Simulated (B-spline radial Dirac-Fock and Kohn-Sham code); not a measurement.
## Binding energies of Ac³¹⁺

System: the Ac³¹⁺ ion, [Kr] 4d10 4f12; nuclear rms radius 5.6697 fm (A = 227).

Model: Dirac-Fock ΔSCF + Breit + QED. Program: a radial finite-basis atomic code. No correlation. Energies are counted from the vacuum level.

All terms are in eV, carry their sign (relaxation lowers the binding energy) and add up to the binding energy; ⟨r⟩ is the mean radius of the orbital in the initial state.

| subshell | −ε (Koopmans) | relaxation | Breit | self-energy | vacuum polarisation | binding energy | ⟨r⟩ (bohr) |
| --- | --- | --- | --- | --- | --- | --- | --- |
| K (1s) | 108487.1 | -83.54 | -427.11 | -298.88 | 71.20 | 107748.8 | 0.014 |
| L1 (2s) | 20964.2 | -43.86 | -52.42 | -47.85 | 10.92 | 20831.0 | 0.059 |
| L2 (2p1/2) | 20202.5 | -49.23 | -86.56 | -3.50 | 1.13 | 20064.3 | 0.048 |
| L3 (2p3/2) | 16945.8 | -43.97 | -47.61 | -4.37 | -0.32 | 16849.5 | 0.058 |
| M1 (3s) | 6000.5 | -19.12 | -10.62 | -11.32 | 2.55 | 5962.0 | 0.154 |
| M2 (3p1/2) | 5656.7 | -20.48 | -17.72 | -1.15 | 0.30 | 5617.7 | 0.145 |
| M3 (3p3/2) | 4901.9 | -17.84 | -9.23 | -1.20 | -0.09 | 4873.5 | 0.163 |
| M4 (3d3/2) | 4356.7 | -21.02 | -8.07 | 0.66 | -0.10 | 4328.2 | 0.141 |
| M5 (3d5/2) | 4202.0 | -20.11 | -5.45 | 0.27 | -0.10 | 4176.6 | 0.146 |
| N1 (4s) | 2187.6 | -4.14 | -2.81 | -3.11 | 0.70 | 2178.3 | 0.333 |
| N2 (4p1/2) | 2032.9 | -4.29 | -4.56 | -0.31 | 0.08 | 2023.8 | 0.331 |
| N3 (4p3/2) | 1829.3 | -3.35 | -2.24 | -0.32 | -0.02 | 1823.4 | 0.362 |
| N4 (4d3/2) | 1579.9 | -3.62 | -1.74 | 0.16 | -0.03 | 1574.7 | 0.358 |
| N5 (4d5/2) | 1540.9 | -3.32 | -1.09 | 0.06 | -0.02 | 1536.6 | 0.367 |
| N6,7 (4f) | 1214.6 | -3.88 | -0.26 | 0.11 | -0.02 | 1210.6 | 0.354 |

For the deepest level, K (1s), the Breit terms make up -0.396 % of the binding energy, QED -0.211 % and orbital relaxation -0.078 %.

Spin-orbit splittings: 2p 3214.8 eV, 3p 744.2 eV, 3d 151.6 eV, 4p 200.4 eV, 4d 38.10 eV.

Going to the tabulated ground configuration of the next ion removes an electron from N6,7 (4f), computed at 1210.6 eV. NIST lists 1170 ± 60 eV as the ionisation energy of this species (theoretical), -40.60 eV from the computed value, within the stated uncertainty.
